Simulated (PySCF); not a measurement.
Someone meant to run B3LYP/6-31G* (PySCF) on C$_{2}$H$_{9}$BS, charge +1, doublet, geometry from GFN2-xTB (a state made from the parent by changing its charge; the spin is typed, not shown lowest).

Here is a job for PySCF.
```python
from pyscf import gto, scf, dft

mol = gto.Mole()
mol.atom = '''
B     1.53569750    0.50339608    0.90170953
H     2.26947808   -0.31264101    0.46345974
H     1.51094577    1.65675489    0.64509008
H     1.78075704    0.49130582    2.06693631
C    -0.03545359   -1.43389707   -0.83959053
S    -0.19296500   -0.11555288
C    -1.04395379    1.16018410   -0.57121011
H     0.50158706   -1.07170031   -1.71234854
H    -1.02889360   -1.76764552   -1.12752643
H     0.50488526   -2.26047565   -0.38660315
H    -0.46821260    1.40913193   -1.45880108
H    -1.16034198    2.03968365    0.05592959
H    -2.02480825    0.78972950   -0.85746241
'''
mol.basis = '6-31g*'
mol.charge = 1
mol.spin = 1
mol.verbose = 4
mol.build()

mf = dft.UKS(mol)
mf.xc = 'b3lyp'
mf.kernel()
```

The log (banner, timings and long lists left out):

```
Traceback (most recent call last):
  File "input.py", line 23, in <module>
  File "site-packages/pyscf/gto/mole.py", line 2558, in build
  File "site-packages/pyscf/gto/mole.py", line 394, in format_atom
  File "site-packages/pyscf/gto/mole.py", line 394, in <listcomp>
  File "site-packages/pyscf/gto/mole.py", line 372, in str2atm
ValueError: Coordinates error in S    -0.19296500   -0.11555288
```

Find the mistake and give the fix.

The z coordinate of atom 6 was lost. The program stops before any SCF cycle: `ValueError: Coordinates error in S    -0.19296500   -0.11555288`. Mend: give three coordinates.
```diff
-S    -0.19296500   -0.11555288
+    S    -0.19296500   -0.11555288    0.39172388
```
The mended run converges to -504.31462 Eh.
